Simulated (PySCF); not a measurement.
# Electronic absorption of [RuCp(CO)2(C2H2)]+

[RuCp(CO)2(C2H2)]+, C₉H₇O₂Ru (charge +1 and singlet state).
Geometry (PBE0-D3(BJ)/def2-SVP, Å), atoms numbered from 1 in this order:
```
atom  x, y, z in Å
Ru1    0.0794    0.2184   -0.4060
C2     0.3300   -1.1873    1.3306
C3    -0.9905   -0.6305    1.3809
C4    -0.8704    0.7737    1.5350
C5     0.5258    1.1058    1.5510
C6     1.2586   -0.1218    1.4567
H7     0.5752   -2.2445    1.2349
H8    -1.9225   -1.1920    1.3229
H9    -1.6961    1.4804    1.6239
H10    0.9501    2.0990    1.6946
H11    2.3447   -0.2190    1.4740
C12    1.6445    0.5428   -1.4220
O13    2.6044    0.7362   -1.9952
C14   -0.7500    1.6585   -1.3151
O15   -1.2573    2.5397   -1.8185
C16   -0.0900   -1.5175   -1.7879
C17   -1.2212   -0.9993   -1.7345
H18    0.6938   -2.2014   -2.0893
H19   -2.2713   -0.8476   -1.9515
```

Theory: TDDFT CAM-B3LYP/def2-SVPD, vertical, gas phase, core orbitals frozen in the response, def2 core potentials past Kr (PySCF). Spin–orbit coupling is left out.

```
state  E (eV)  ν̃ (cm⁻¹)       f  |μ| (D)  main configurations (H = HOMO, L = LUMO)
   S1    4.03      32540  0.0009     0.24                                 H→L (89%)
   S2    4.46      35940  0.0000     0.05                  H→L+1 (66%), H-1→L (16%)
   S3    4.82      38850  0.0001     0.06                  H-1→L (65%), H→L+1 (16%)
   S4    5.15      41500   0.020     1.02   H-2→L (36%), H-3→L (21%), H-2→L+1 (20%)
   S5    5.16      41620   0.010     0.73   H-2→L+1 (45%), H-2→L (15%), H-3→L (10%)
   S6    5.18      41800  0.0051     0.51                H-1→L+1 (63%), H-2→L (17%)
   S7    5.48      44220  0.0001     0.06     H→L+5 (43%), H→L+2 (25%), H→L+6 (16%)
   S8    5.64      45520  0.0001     0.07                  H→L+2 (54%), H→L+5 (17%)
   S9    5.67      45710  0.0008     0.19                  H→L+4 (56%), H→L+3 (19%)
  S10    5.82      46940   0.022     1.01   H→L+3 (54%), H→L+4 (16%), H-2→L+4 (12%)
```

Triplets (Tamm–Dancoff): T1 3.64 eV, H→L (89%); T2 4.08 eV, H→L+1 (68%), H-1→L (8%), H→L+5 (8%); T3 4.28 eV, H-1→L (70%), H→L+1 (10%); T4 4.49 eV, H-2→L (77%), H-3→L (13%).

The lowest singlet comes at 307 nm (389 kJ/mol) in the ultraviolet; it is very weak; its leading configuration is HOMO→LUMO (89%). The strongest level in the table is S10 at 5.82 eV (213 nm, f = 0.022). It is the last of those listed, so stronger ones may follow. For S1 the Löwdin share of ruthenium is 43% in HOMO and 47% in LUMO. Weighted by f, the mean energy of these states is 5.39 eV. Of the 10 states listed, 3 reach f = 0.01 and 4 stay under 0.0005. Singlets were solved by full linear response, triplets in the Tamm–Dancoff approximation.

Timing: the TDDFT CAM-B3LYP/def2-SVPD run behind this (19 atoms in its input) took 4.5 min of wall time on one thread of Intel Xeon at 2.7 GHz, with a peak memory of 2 GiB. The host was shared with other jobs.
